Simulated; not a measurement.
Species: Mc. Configuration: [Rn] 5f14 6d10 7s2 7p3 (a chosen configuration; the ground configuration is not known). Calculated with a radial shooting solver on a logarithmic mesh with Libxc functionals: non-relativistic Kohn-Sham, PBE, spin-polarised, spherical densities, point nucleus; open shells are filled with parallel spins first (spin-orbit coupling, left out, can overturn this in heavy ions); relativity is left out, which matters for an element this heavy.

Normalised radial functions P(r) = r R(r), r in bohr:

| r | 7s up |
|---|---|
| 0.0009797 | 0.0182 |
| 0.00115 | 0.0209 |
| 0.001349 | 0.0239 |
| 0.001583 | 0.0273 |
| 0.001858 | 0.0310 |
| 0.002198 | 0.0351 |
| 0.002579 | 0.0393 |
| 0.003027 | 0.0436 |
| 0.003552 | 0.0477 |
| 0.004168 | 0.0516 |
| 0.004892 | 0.0547 |
| 0.005787 | 0.0569 |
| 0.006791 | 0.0572 |
| 0.007969 | 0.0552 |
| 0.009352 | 0.0502 |
| 0.01097 | 0.0416 |
| 0.01288 | 0.0289 |
| 0.01511 | 0.0117 |
| 0.01788 | -0.0105 |
| 0.02098 | -0.0343 |
| 0.02462 | -0.0583 |
| 0.02889 | -0.0785 |
| 0.0339 | -0.0904 |
| 0.03979 | -0.0886 |
| 0.04707 | -0.0677 |
| 0.05523 | -0.0289 |
| 0.06481 | 0.0237 |
| 0.07606 | 0.0785 |
| 0.08926 | 0.1181 |
| 0.1047 | 0.1240 |
| 0.1239 | 0.0813 |
| 0.1454 | -0.0007 |
| 0.1706 | -0.0962 |
| 0.2002 | -0.1626 |
| 0.235 | -0.1595 |
| 0.2758 | -0.0730 |
| 0.3262 | 0.0750 |
| 0.3828 | 0.1996 |
| 0.4492 | 0.2339 |
| 0.5272 | 0.1430 |
| 0.6186 | -0.0426 |
| 0.726 | -0.2388 |
| 0.852 | -0.3501 |
| 1.008 | -0.3111 |
| 1.183 | -0.1280 |
| 1.388 | 0.1386 |
| 1.629 | 0.4068 |
| 1.911 | 0.6075 |
| 2.243 | 0.7050 |
| 2.653 | 0.6936 |
| 3.114 | 0.5962 |
| 3.654 | 0.4517 |
| 4.288 | 0.3005 |
| 5.032 | 0.1749 |
| 5.905 | 0.0889 |
| 6.985 | 0.0372 |
| 8.197 | 0.0136 |
| 9.619 | 0.0040 |
| 11.29 | 0.0009 |

7s up: eigenvalue -10.691 eV, 6 radial nodes at r = 0.0166, 0.0605, 0.145, 0.301, 0.598, 1.28 bohr, <r> = 2.74 bohr, 90 % of the charge inside 3.95 bohr.

The run behind this took 0.47 s of wall time on one thread (processor not recorded).
